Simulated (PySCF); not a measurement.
H₅B₃N₃, charge -1, singlet, at a GFN2-xTB geometry (a state made from the parent by changing its charge) (in this run its highest filled SCF level lies above zero, so its values depend strongly on the basis, on diffuse functions most of all). Base run: PBE0/STO-3G run with PySCF.

Here is a job for PySCF.
```python
from pyscf import gto, scf, dft

mol = gto.Mole()
mol.atom = '''
    B    -0.90282042    1.08164098    0.28505070
    N    -1.49487242   -0.14062443    0.03058787
    B    -0.69616374   -1.23205932   -0.25233251
    N     0.76741479   -1.10795947   -0.28538343
    B     1.38682116    0.13045991   -0.02837694
    N     0.55835230    1.23267596    0.25825577
    H    -1.52290935    2.09006731    0.54150788
    H    -1.12727750   -2.33937354   -0.48728013
    H     1.33487180   -1.92061508   -0.49489597
    H     2.58747553    0.24340690   -0.05294456
    H     0.97239181    2.13766211    0.44768506
'''
mol.basis = 'sto-3g'
mol.charge = -1
mol.verbose = 4
mol.symmetry = True
mol.build()

mf = dft.RKS(mol)
mf.xc = 'pbe0'
mf.kernel()
mf.analyze()
```

Each row names what was changed in the base input (with any setting that the change needs).

```tsv
change	ΔE vs base (mEh)	point group used	SCF cycles
base	0.000	C2v	9
symmetry = off	0.000	C1	9
irrep_nelec = A1:20 A2:4 B1:4 B2:14	530.0	C2v	10
symmetry_subgroup = C2	0.000	C2	9
symmetry_subgroup = Cs	0.000	Cs	9
irrep_nelec = A1:22 A2:4 B1:2 B2:14	594.2	C2v	10
irrep_nelec = A1:22 B1:6 B2:14	751.8	C2v	11
irrep_nelec = A1:22 A2:2 B1:6 B2:12	805.3	C2v	12
```
